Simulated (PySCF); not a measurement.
CH8Si3, SMILES `C=[Si]([SiH3])[SiH3]`, neutral singlet in the gas phase. 

Cartesian coordinates (Å):
SMILES: C=[Si]([SiH3])[SiH3]
```xyz
12

C      0.6078     1.9671     0.0204
Si     0.1017     0.3288     0.0035
Si    -2.1320    -0.1513    -0.4392
Si     1.6724    -1.3362     0.4239
H     -0.0757     2.7885    -0.1671
H      1.6344     2.2567     0.2192
H     -2.7466    -0.8827     0.7011
H     -2.2538    -1.0044    -1.6517
H     -2.8588     1.1265    -0.6576
H      1.7644    -2.2723    -0.7287
H      2.9948    -0.6965     0.6494
H      1.2913    -2.1242     1.6267
```
Charge 0, spin multiplicity 1.

All levels are single points at this geometry (PBE0-D3(BJ)/def2-TZVP); Pople sets use spherical d functions. Orbital energies aren't observables, and empty levels follow the basis.

```csv
level,HOMO (eV),LUMO (eV),gap (eV),dipole (D),"vertical IE, Delta-SCF (eV)"
PBE-D3(BJ)/def2-TZVP in PySCF,-5.72,-2.51,3.21,0.40,8.41
PBE0-D3(BJ)/def2-TZVP in PySCF,-6.64,-1.72,4.92,0.51,8.31
ωB97X-D3(BJ)/def2-TZVP in PySCF,-8.83,0.26,9.09,0.67,8.38
B3LYP/3-21G in PySCF,-6.34,-1.32,5.02,0.08,–
HF/3-21G in PySCF,-8.55,1.93,10.47,0.09,–
HF/6-31G* in PySCF,-8.38,1.92,10.30,0.36,6.90
HF/STO-3G in PySCF,-5.41,7.26,12.66,1.20,–
```
